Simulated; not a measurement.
The numbers below are computed, except where a source is named.
Species: K. Configuration: [Ar] 4p1 (not the ground configuration).

Level of theory: scalar-relativistic Kohn-Sham, B86b exchange with PBE correlation, spin-polarised, spherical densities, point nucleus; open shells are filled with parallel spins first (a radial shooting solver on a logarithmic mesh with Libxc functionals).

Energy parts (hartree):
| part | energy |
|---|---|
| total | -602.23140 |
| kinetic | 605.84837 |
| electron-nucleus | -1432.07421 |
| Hartree | 257.52783 |
| exchange-correlation | -33.53339 |

Orbitals (lengths in bohr, moments of r in powers of bohr; r(max) is where P^2 peaks):
\begin{tabular}{lrrrrrr}
orbital & occ. & eigenvalue (hartree) & <r^4> & <r^2> & r(max) & <r> \\ \hline
1s up & 1 & -129.5346 & 0.0002012 & 0.008834 & 0.05301 & 0.08104 \\
1s down & 1 & -129.5344 & 0.0002012 & 0.008834 & 0.05301 & 0.08104 \\
2s up & 1 & -13.04426 & 0.05659 & 0.1781 & 0.3181 & 0.3876 \\
2s down & 1 & -13.04409 & 0.05659 & 0.1781 & 0.3181 & 0.3876 \\
2p up & 3 & -10.35019 & 0.04876 & 0.1524 & 0.2626 & 0.3505 \\
2p down & 3 & -10.34994 & 0.04875 & 0.1524 & 0.2626 & 0.3505 \\
3s up & 1 & -1.35210 & 5.744 & 1.860 & 1.077 & 1.268 \\
3s down & 1 & -1.35116 & 5.727 & 1.859 & 1.077 & 1.267 \\
3p up & 3 & -0.74379 & 10.83 & 2.429 & 1.156 & 1.430 \\
3p down & 3 & -0.74249 & 10.73 & 2.422 & 1.155 & 1.428 \\
3d up & 0 & -0.02053 & 8488 & 62.98 & 6.166 & 7.006 \\
4s up & 0 & -0.11438 & 1312 & 28.41 & 4.330 & 4.971 \\
4p up & 1 & -0.05710 & 4019 & 49.97 & 5.738 & 6.620 \\
\end{tabular}

The highest occupied level is 4p up at -1.554 eV. The configuration is held as typed, so some empty levels lie below it. Summed over all electrons, <r^2> = 69.53 bohr^2, which gives a Langevin (diamagnetic) susceptibility term of -55.1 x 10^-6 cm^3/mol. Spin moment in Bohr magnetons: 1.

The calculation behind this took 0.15 s on one thread (processor not recorded).
